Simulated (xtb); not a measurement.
xtb input (GFN2-xTB):

```bash
xtb mol.xyz --gfn 2 --sp --chrg 1 --uhf 1
```
mol.xyz:
```
2

Sb    -0.00000000    -0.00000000    -1.29667752
Sb     0.00000000     0.00000000     1.29667752
```

Output:

```
           -------------------------------------------------
          |                Calculation Setup                |
           -------------------------------------------------

           -------------------------------------------------
          |                 G F N 2 - x T B                 |
           -------------------------------------------------

        Reference                      10.1021/acs.jctc.8b01176
      * Hamiltonian:
        H0-scaling (s, p, d)           1.850000    2.230000    2.230000
        zeta-weighting                 0.500000
      * Dispersion:
        s8                             2.700000
        a1                             0.520000
        a2                             5.000000
        s9                             5.000000
      * Repulsion:
        kExp                           1.500000    1.000000
        rExp                           1.000000
      * Coulomb:
        alpha                          2.000000
        third order                    shell-resolved
        anisotropic                    true
        a3                             3.000000
        a5                             4.000000
        cn-shift                       1.200000
        cn-exp                         4.000000
        max-rad                        5.000000

          ...................................................
          :                      SETUP                      :
          :.................................................:
          :  # basis functions                  20          :
          :  # atomic orbitals                  18          :
          :  # shells                            6          :
          :  # electrons                         9          :
          :  max. iterations                   250          :
          :  Hamiltonian                  GFN2-xTB          :
          :  restarted?                      false          :
          :  GBSA solvation                  false          :
          :  PC potential                    false          :
          :  electronic temp.          300.0000000     K    :
          :  accuracy                    1.0000000          :
          :  -> integral cutoff          0.2500000E+02      :
          :  -> integral neglect         0.1000000E-07      :
          :  -> SCF convergence          0.1000000E-05 Eh   :
          :  -> wf. convergence          0.1000000E-03 e    :
          :  Broyden damping             0.4000000          :
          :  net charge                          1          :
          :  unpaired electrons                  1          :
          ...................................................

 iter      E             dE          RMSdq      gap      omega  full diag
   1     -4.0295597 -0.402956E+01  0.190E+01    1.27       0.0  T
   2     -4.0297428 -0.183170E-03  0.126E+01    1.28       1.0  T
   3     -4.0298541 -0.111288E-03  0.592E-01    1.30       1.0  T
   4     -4.0298543 -0.193341E-06  0.402E-01    1.30       1.0  T
   5     -4.0298544 -0.120944E-06  0.103E-02    1.30       6.9  T
   6     -4.0298544 -0.916067E-10  0.212E-02    1.30       3.3  T
   7     -4.0298544 -0.239047E-09  0.112E-04    1.30     629.5  T
   8     -4.0298544 -0.239808E-13  0.799E-06    1.30    8850.0  T

   *** convergence criteria satisfied after 8 iterations ***

         #    Occupation            Energy/Eh            Energy/eV
      -------------------------------------------------------------
         1        2.0000           -1.1240608             -30.5873
         2        2.0000           -1.0407686             -28.3208
         3        2.0000           -0.5862731             -15.9533
         4        1.5000           -0.5617825             -15.2869
         5        1.5000           -0.5617825             -15.2869 (HOMO)
         6                         -0.5141262             -13.9901 (LUMO)
         7                         -0.5141262             -13.9901
         8                         -0.3994281             -10.8690
         9                         -0.2760686              -7.5122
        10                         -0.2760686              -7.5122
       ...                                ...                  ...
        18                          0.6249367              17.0054
      -------------------------------------------------------------
                  HL-Gap            0.0476563 Eh            1.2968 eV
             Fermi-level           -0.5498684 Eh          -14.9627 eV

 SCC (total)                   0 d,  0 h,  0 min,  0.005 sec
 SCC setup                      ...        0 min,  0.000 sec (  3.613%)
 Dispersion                     ...        0 min,  0.000 sec (  0.924%)
 classical contributions        ...        0 min,  0.000 sec (  0.525%)
 integral evaluation            ...        0 min,  0.001 sec ( 19.115%)
 iterations                     ...        0 min,  0.003 sec ( 51.583%)
 molecular gradient             ...        0 min,  0.001 sec ( 17.837%)
 printout                       ...        0 min,  0.000 sec (  5.944%)

         :::::::::::::::::::::::::::::::::::::::::::::::::::::
         ::                     SUMMARY                     ::
         :::::::::::::::::::::::::::::::::::::::::::::::::::::
         :: total energy              -4.023653561349 Eh    ::
         :: gradient norm              0.034473072844 Eh/a0 ::
         :: HOMO-LUMO gap              1.296794431021 eV    ::
         ::.................................................::
         :: SCC energy                -4.029854428199 Eh    ::
         :: -> isotropic ES            0.132944268617 Eh    ::
         :: -> anisotropic ES         -0.001983777731 Eh    ::
         :: -> anisotropic XC         -0.002007627689 Eh    ::
         :: -> dispersion             -0.001217017874 Eh    ::
         :: repulsion energy           0.006200866850 Eh    ::
         :: add. restraining           0.000000000000 Eh    ::
         :: total charge               1.000000000006 e     ::
         :::::::::::::::::::::::::::::::::::::::::::::::::::::

           -------------------------------------------------
          |                Property Printout                |
           -------------------------------------------------

    * Orbital Energies and Occupations

         #    Occupation            Energy/Eh            Energy/eV
      -------------------------------------------------------------
         1        2.0000           -1.1240608             -30.5873
         2        2.0000           -1.0407686             -28.3208
         3        2.0000           -0.5862731             -15.9533
         4        1.5000           -0.5617825             -15.2869
         5        1.5000           -0.5617825             -15.2869 (HOMO)
         6                         -0.5141262             -13.9901 (LUMO)
         7                         -0.5141262             -13.9901
         8                         -0.3994281             -10.8690
         9                         -0.2760686              -7.5122
        10                         -0.2760686              -7.5122
        11                         -0.2244627              -6.1079
        12                         -0.2244627              -6.1079
        13                         -0.1927550              -5.2451
        14                         -0.1927550              -5.2451
        15                         -0.1789357              -4.8691
        16                         -0.1789357              -4.8691
       ...                                ...                  ...
        18                          0.6249367              17.0054
      -------------------------------------------------------------
                  HL-Gap            0.0476563 Eh            1.2968 eV
             Fermi-level           -0.5498684 Eh          -14.9627 eV
Note: The following floating-point exceptions are signalling: IEEE_DENORMAL
normal termination of xtb

     #   Z          covCN         q      C6AA      α(0)
     1  51 Sb       0.973     0.500   416.613    40.687
     2  51 Sb       0.973     0.500   416.613    40.687

 Mol. C6AA /au·bohr⁶  :       1666.452385
 Mol. C8AA /au·bohr⁸  :     178832.294353
 Mol. α(0) /au        :         81.373417

Wiberg/Mayer (AO) data.
largest (>0.10) Wiberg bond orders for each atom

 ---------------------------------------------------------------------------
     #   Z sym  total        # sym  WBO       # sym  WBO       # sym  WBO
 ---------------------------------------------------------------------------
     1  51 Sb   2.176 --     2 Sb   2.176
     2  51 Sb   2.176 --     1 Sb   2.176
 ---------------------------------------------------------------------------

Topologies differ in total number of bonds
Writing topology from bond orders to xtbtopo.mol

molecular dipole:
                 x           y           z       tot (Debye)
 q only:        0.000       0.000       0.000
   full:       -0.000      -0.000       0.000       0.000
molecular quadrupole (traceless):
                xx          xy          yy          xz          yz          zz
 q only:       -3.002       0.000      -3.002       0.000       0.000       6.004
  q+dip:       -2.954       0.000      -2.954      -0.000       0.000       5.907
   full:       -1.153       0.000      -1.153       0.000       0.000       2.305

           -------------------------------------------------
          | TOTAL ENERGY               -4.023653561349 Eh   |
          | GRADIENT NORM               0.034473072844 Eh/α |
          | HOMO-LUMO GAP               1.296794431021 eV   |
           -------------------------------------------------

------------------------------------------------------------------------
------------------------------------------------------------------------
 total:
 SCF:
```
